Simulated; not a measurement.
input.yaml

```yaml
crystal:
  periodic: [false, false, false]
  atoms:
    - { symbol: B, position_ang: [-0.004183, -0.436102, -0.147623] }
    - { symbol: F, position_ang: [0.083447, -0.688993, 1.160512] }
    - { symbol: O, position_ang: [1.106167, -0.410883, -0.912745] }
    - { symbol: H, position_ang: [1.917974, -0.568445, -0.394265] }
    - { symbol: O, position_ang: [-1.20579, -0.257637, -0.733238] }
    - { symbol: H, position_ang: [-1.926378, -0.169673, -0.082971] }
    - { symbol: H, position_ang: [-0.17277, 1.822815, 0.624726] }
    - { symbol: H, position_ang: [0.111033, 1.435819, 1.173405] }
basis:
  gaussian: { orbitals: def2-SVP }
hamiltonian:
  xc: lda
relax:
  f_tol: 0.03
  max_steps: 50
```

Command:

```bash
$ dft run input.yaml --threads 1 --pin off --max-ram 2048MiB --backend cpu --events-out ev --progress --plain --runs-dir out
```

Hardware: 1 thread of Arm Neoverse V1 (shared host).

**Question.** Roughly how long does this run take, and how much memory?

**Answer.** 8.9 s, with a peak of 0.13 GiB, for 6 ionic steps.
